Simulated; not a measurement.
All-electron atom: Hs in [Hg] 5f14 6p5.75 6d6.25 7s2 (fractional occupations, a model configuration). All-electron calculation, non-relativistic Kohn-Sham, exchange-only B88, spin-unpolarised, spherical densities, point nucleus; relativity is left out, which matters for an element this heavy. Program: a radial shooting solver on a logarithmic mesh with Libxc functionals.

Local quantities along the radius. ELF = 1/(1 + alpha^2) is the electron localisation function; alpha = (tau - tau_W)/tau_unif compares the Pauli kinetic energy density with that of the uniform gas.

```
   r/bohr * ELF (the largest magnitude, 0.999, reaches the edge; | marks zero)
0.0007585 |                                                      *
 0.001045 |                                                      *
 0.001438 |                                                      *
 0.001997 |                                                      *
  0.00275 |                                                      *
 0.003787 |                                                      *
 0.005257 |                                                      *
 0.007239 |                                                    *
  0.01005 |                                                *
  0.01384 |                                *
  0.01906 |                  *
  0.02646 |                        *
  0.03644 |                                     *
  0.05058 |                                *
  0.06965 |                     *
  0.09592 |                               *
   0.1332 |                               *
   0.1834 |                    *
   0.2525 |                                     *
   0.3506 |                      *
   0.4828 |                        *
   0.6702 |                                    *
   0.9229 |                   *
    1.271 |                            *
    1.764 |                            *
     2.43 |              *
    3.346 |                *
    4.645 |                           *
    6.397 |                                 *
     8.88 |                            *
    12.23 |            *
```

On this mesh the ELF has minima near r = 0.019, 0.070, 0.18, 0.41, 0.92, 2.9 bohr, which separate the shells, and maxima near 0.043 (0.69), 0.11 (0.66), 0.25 (0.70), 0.57 (0.69), 1.5 (0.60), 6.4 (0.61).

Time and hardware: the run behind this took 0.19 s of wall time on one thread (processor not recorded).
